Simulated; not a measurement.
**Nudged elastic band run: BrCl3H2OSi**

Input:

```yaml
crystal:
  periodic: [false, false, false]
  atoms:
    - { symbol: Si, position_ang: [-0.340087, 0.25318, -0.269619] }
    - { symbol: O, position_ang: [-0.251416, -0.536118, 1.149396] }
    - { symbol: H, position_ang: [-0.996431, -0.595666, 1.730285] }
    - { symbol: Cl, position_ang: [1.495793, 0.130051, -1.124803] }
    - { symbol: Cl, position_ang: [-0.852264, 2.205009, 0.032585] }
    - { symbol: Cl, position_ang: [-1.742293, -0.606001, -1.477206] }
    - { symbol: Br, position_ang: [2.319492, -2.506137, 2.90261] }
    - { symbol: H, position_ang: [1.491307, -1.710516, 2.083652] }
basis:
  gaussian: { orbitals: def2-SVP }
hamiltonian:
  xc: hf
neb:
  order_check: false
  images: 7
  f_tol: 0.03
  max_iterations: 60
  final_atoms:
    - { symbol: Si, position_ang: [0.75019787, -0.05624837, -0.56947505] }
    - { symbol: O, position_ang: [-0.95761029, -1.23480858, 2.30994619] }
    - { symbol: H, position_ang: [-1.49474991, -0.49971984, 2.56474789] }
    - { symbol: Cl, position_ang: [1.68978613, 0.69996455, -2.22083188] }
    - { symbol: Cl, position_ang: [0.11393653, 1.52288222, 0.55926386] }
    - { symbol: Cl, position_ang: [-0.83203814, -1.17118418, -1.18776151] }
    - { symbol: Br, position_ang: [2.20069742, -1.27227824, 0.55029185] }
    - { symbol: H, position_ang: [-0.34611861, -1.35480556, 3.02071865] }
  initial_path:
    images:
      - { positions_ang: [[-0.340087, 0.25318, -0.269619], [-0.251416, -0.536118, 1.149396], [-0.996431, -0.595666, 1.730285], [1.495793, 0.130051, -1.124803], [-0.852264, 2.205009, 0.032585], [-1.742293, -0.606001, -1.477206], [2.319492, -2.506137, 2.90261], [1.491307, -1.710516, 2.083652]] }
      - { positions_ang: [[-0.24757146, 0.21220069, -0.18638535], [-0.20031214, -0.45328186, 1.37965507], [-0.99046571, -0.57526668, 1.88035574], [1.63779975, 0.13565058, -0.9853057], [-0.86934432, 2.13655325, -0.08073391], [-1.54932553, -0.83141921, -1.33950049], [2.07216668, -2.40538988, 2.33305312], [1.27115372, -1.58524488, 2.02576152]] }
      - { positions_ang: [[-0.15505593, 0.17122137, -0.10315171], [-0.14920828, -0.37044572, 1.60991415], [-0.98450041, -0.55486737, 2.03042648], [1.7798065, 0.14125016, -0.8458084], [-0.88642463, 2.06809749, -0.19405282], [-1.35635805, -1.05683742, -1.20179498], [1.82484136, -2.30464276, 1.76349625], [1.05100045, -1.45997376, 1.96787103]] }
      - { positions_ang: [[-0.06254039, 0.13024206, -0.01991806], [-0.09810442, -0.28760958, 1.84017322], [-0.97853512, -0.53446805, 2.18049722], [1.92181325, 0.14684974, -0.7063111], [-0.90350495, 1.99964174, -0.30737173], [-1.16339058, -1.28225563, -1.06408947], [1.57751604, -2.20389565, 1.19393937], [0.83084717, -1.33470264, 1.90998055]] }
      - { positions_ang: [[0.02997515, 0.08926275, 0.06331559], [-0.04700056, -0.20477344, 2.07043229], [-0.97256983, -0.51406874, 2.33056796], [2.06382, 0.15244933, -0.5668138], [-0.92058527, 1.93118598, -0.42069064], [-0.97042311, -1.50767384, -0.92638396], [1.33019072, -2.10314853, 0.6243825], [0.61069389, -1.20943151, 1.85209006]] }
      - { positions_ang: [[0.21003083, 0.05288497, -0.09488207], [-0.27465299, -0.46228222, 2.13031077], [-1.10311485, -0.51048151, 2.38911294], [1.97031153, 0.28932813, -0.98031832], [-0.66195482, 1.82911004, -0.17570202], [-0.93582687, -1.42355143, -0.99172835], [1.54781739, -1.89543095, 0.60585984], [0.37149077, -1.24577503, 2.14424721]] }
      - { positions_ang: [[0.39008651, 0.01650719, -0.25307973], [-0.50230542, -0.71979101, 2.19018924], [-1.23365987, -0.50689429, 2.44765793], [1.87680306, 0.42620694, -1.39382284], [-0.40332437, 1.7270341, 0.06928661], [-0.90123062, -1.33942901, -1.05707274], [1.76544407, -1.68771338, 0.58733718], [0.13228764, -1.28211854, 2.43640436]] }
      - { positions_ang: [[0.57014219, -0.01987059, -0.41127739], [-0.72995785, -0.9772998, 2.25006771], [-1.36420489, -0.50330706, 2.50620291], [1.78329459, 0.56308574, -1.80732736], [-0.14469392, 1.62495816, 0.31427523], [-0.86663438, -1.2553066, -1.12241712], [1.98307075, -1.47999581, 0.56881451], [-0.10691548, -1.31846205, 2.7285615]] }
      - { positions_ang: [[0.75019787, -0.05624837, -0.56947505], [-0.95761029, -1.23480858, 2.30994619], [-1.49474991, -0.49971984, 2.56474789], [1.68978613, 0.69996455, -2.22083188], [0.11393653, 1.52288222, 0.55926386], [-0.83203814, -1.17118418, -1.18776151], [2.20069742, -1.27227824, 0.55029185], [-0.34611861, -1.35480556, 3.02071865]] }
```

Run as:

```bash
$ dft run input.yaml --threads 4 --pin off --max-ram 5120MiB --backend cpu --events-out ev --progress --plain --runs-dir out
```

Output, in part (warnings, iteration lines, the closing report on the highest movable image, with atoms numbered from 0):

```
NEB end point (image 0): max|allowed force component| = 1.559e-2 eV/Å (the criterion of neb.relax_end_points is 1.000e-2)
NEB end point (image 8): max|allowed force component| = 9.699e-3 eV/Å (the criterion of neb.relax_end_points is 1.000e-2)
NEB iter   1: max|band force component| = 1.235e1 eV/Å  barrier→ = 5.2394 eV  barrier← = 4.8427 eV  Δτ_max = 0.2000 Å  (309 SCF iters)
NEB iter   2: max|band force component| = 2.796e0 eV/Å  barrier→ = 3.4750 eV  barrier← = 3.0783 eV  Δτ_max = 0.2000 Å  (242 SCF iters)
NEB iter   3: max|band force component| = 2.092e0 eV/Å  barrier→ = 2.3726 eV  barrier← = 1.9759 eV  Δτ_max = 0.1965 Å  (231 SCF iters)
NEB iter   4: max|band force component| = 1.589e0 eV/Å  barrier→ = 2.4004 eV  barrier← = 2.0038 eV  Δτ_max = 0.2000 Å  (226 SCF iters)
NEB iter   5: max|band force component| = 1.174e0 eV/Å  barrier→ = 2.0005 eV  barrier← = 1.6038 eV  Δτ_max = 0.2000 Å  (232 SCF iters)
NEB iter   6: max|band force component| = 1.061e0 eV/Å  barrier→ = 1.8441 eV  barrier← = 1.4474 eV  Δτ_max = 0.1674 Å  (231 SCF iters)
NEB iter   7: max|band force component| = 6.250e-1 eV/Å  barrier→ = 1.7147 eV  barrier← = 1.3180 eV  Δτ_max = 0.1997 Å  (230 SCF iters)
NEB iter   8: max|band force component| = 4.917e0 eV/Å  barrier→ = 2.3841 eV  barrier← = 1.9874 eV  Δτ_max = 0.1009 Å  (232 SCF iters)
NEB iter   9: max|band force component| = 2.056e0 eV/Å  barrier→ = 1.8646 eV  barrier← = 1.4680 eV  Δτ_max = 0.1513 Å  (228 SCF iters)
NEB iter  10: max|band force component| = 7.352e-1 eV/Å  barrier→ = 1.7616 eV  barrier← = 1.3649 eV  Δτ_max = 0.2000 Å  (229 SCF iters)
NEB iter  11: max|band force component| = 8.285e-1 eV/Å  barrier→ = 1.7385 eV  barrier← = 1.3419 eV  Δτ_max = 0.0976 Å  (230 SCF iters)
NEB iter  12: max|band force component| = 4.057e-1 eV/Å  barrier→ = 1.6950 eV  barrier← = 1.2983 eV  CI = image 4  Δτ_max = 0.1067 Å  (231 SCF iters)
NEB iter  13: max|band force component| = 1.288e0 eV/Å  barrier→ = 1.7527 eV  barrier← = 1.3560 eV  CI = image 4  Δτ_max = 0.0530 Å  (233 SCF iters)
NEB iter  14: max|band force component| = 1.391e0 eV/Å  barrier→ = 1.7798 eV  barrier← = 1.3831 eV  CI = image 4  Δτ_max = 0.1036 Å  (231 SCF iters)
NEB iter  15: max|band force component| = 1.218e0 eV/Å  barrier→ = 1.7991 eV  barrier← = 1.4024 eV  CI = image 4  Δτ_max = 0.0958 Å  (229 SCF iters)
NEB iter  16: max|band force component| = 4.521e-1 eV/Å  barrier→ = 1.7686 eV  barrier← = 1.3720 eV  CI = image 4  Δτ_max = 0.1521 Å  (234 SCF iters)
NEB iter  17: max|band force component| = 6.935e-1 eV/Å  barrier→ = 1.8024 eV  barrier← = 1.4057 eV  CI = image 4  Δτ_max = 0.0755 Å  (228 SCF iters)
NEB iter  18: max|band force component| = 7.212e-1 eV/Å  barrier→ = 1.7624 eV  barrier← = 1.3657 eV  CI = image 4  Δτ_max = 0.0548 Å  (222 SCF iters)
NEB iter  19: max|band force component| = 5.261e-1 eV/Å  barrier→ = 1.7492 eV  barrier← = 1.3526 eV  CI = image 4  Δτ_max = 0.0298 Å  (225 SCF iters)
NEB iter  20: max|band force component| = 1.637e-1 eV/Å  barrier→ = 1.7451 eV  barrier← = 1.3484 eV  CI = image 4  Δτ_max = 0.0260 Å  (209 SCF iters)
NEB iter  21: max|band force component| = 7.703e-2 eV/Å  barrier→ = 1.7435 eV  barrier← = 1.3469 eV  CI = image 4  Δτ_max = 0.0275 Å  (214 SCF iters)
NEB iter  22: max|band force component| = 9.271e-2 eV/Å  barrier→ = 1.7426 eV  barrier← = 1.3459 eV  CI = image 4  Δτ_max = 0.0138 Å  (227 SCF iters)
NEB iter  23: max|band force component| = 6.118e-2 eV/Å  barrier→ = 1.7422 eV  barrier← = 1.3455 eV  CI = image 4  Δτ_max = 0.0122 Å  (196 SCF iters)
NEB iter  24: max|band force component| = 2.765e-2 eV/Å  barrier→ = 1.7419 eV  barrier← = 1.3453 eV  CI = image 4  Δτ_max = 0.0000 Å  (435 SCF iters)
Total energy: -117420.51805208 eV, -4315.1244479282 hartree
Atom 0 at     0.121572    -0.150108    -0.038212 Å, force     0.008904    -0.016262     0.002999 eV/Å
Atom 1 at    -0.076512    -0.369085     1.718032 Å, force    -0.029156     0.015911     0.000570 eV/Å
Atom 2 at    -0.674347     0.135276     2.266867 Å, force     0.014878    -0.007216     0.009592 eV/Å
Atom 3 at     1.919063     0.532067    -0.657380 Å, force     0.003576     0.002134    -0.002498 eV/Å
Atom 4 at    -1.044518     1.584369     0.022131 Å, force    -0.001610     0.002620    -0.000604 eV/Å
Atom 5 at    -0.958972    -1.364012    -1.241102 Å, force    -0.000669     0.000594    -0.002770 eV/Å
Atom 6 at     1.472757    -2.523605     0.922474 Å, force     0.000357     0.002717    -0.000045 eV/Å
Atom 7 at     0.365057    -1.211101     2.034090 Å, force     0.003720    -0.000498    -0.007245 eV/Å
Dipole moment:    -0.678798     0.761293     0.587689 e Å
```

The forces met the threshold. Neighbouring images differ by up to 1.4 eV, so the band resolves the path poorly. A vibrational analysis at the climbing image gives one clearly imaginary mode, 182i cm⁻¹: a first-order saddle point. The orbitals stay closed-shell, which can raise the energy where a bond breaks towards radicals; this wasn't checked here.

Final band (atoms are numbered from 1 in the order of the input):

```json
{"image": "0", "path coordinate (Å)": "0.00", "energy (eV)": "0.00", "Si1–O2 (Å)": "1.63", "Br7–H8 (Å)": "1.41", "Si1–Br7 (Å)": "4.97"}
{"image": "1", "path coordinate (Å)": "1.02", "energy (eV)": "0.01", "Si1–O2 (Å)": "1.63", "Br7–H8 (Å)": "1.41", "Si1–Br7 (Å)": "4.87"}
{"image": "2", "path coordinate (Å)": "2.03", "energy (eV)": "0.03", "Si1–O2 (Å)": "1.63", "Br7–H8 (Å)": "1.41", "Si1–Br7 (Å)": "4.49"}
{"image": "3", "path coordinate (Å)": "3.05", "energy (eV)": "0.31", "Si1–O2 (Å)": "1.64", "Br7–H8 (Å)": "1.43", "Si1–Br7 (Å)": "3.59"}
{"image": "4", "path coordinate (Å)": "4.07", "energy (eV)": "1.74", "Si1–O2 (Å)": "1.78", "Br7–H8 (Å)": "2.05", "Si1–Br7 (Å)": "2.90"}
{"image": "5", "path coordinate (Å)": "4.99", "energy (eV)": "1.46", "Si1–O2 (Å)": "1.96", "Br7–H8 (Å)": "2.50", "Si1–Br7 (Å)": "2.36"}
{"image": "6", "path coordinate (Å)": "5.92", "energy (eV)": "1.05", "Si1–O2 (Å)": "2.57", "Br7–H8 (Å)": "2.66", "Si1–Br7 (Å)": "2.25"}
{"image": "7", "path coordinate (Å)": "6.85", "energy (eV)": "0.48", "Si1–O2 (Å)": "3.26", "Br7–H8 (Å)": "2.89", "Si1–Br7 (Å)": "2.21"}
{"image": "8", "path coordinate (Å)": "7.77", "energy (eV)": "0.40", "Si1–O2 (Å)": "3.55", "Br7–H8 (Å)": "3.55", "Si1–Br7 (Å)": "2.20"}
```

Time of the run: 4.3 min on 4 threads of Arm Neoverse V1, on a shared host, peak memory 0.38 GiB.
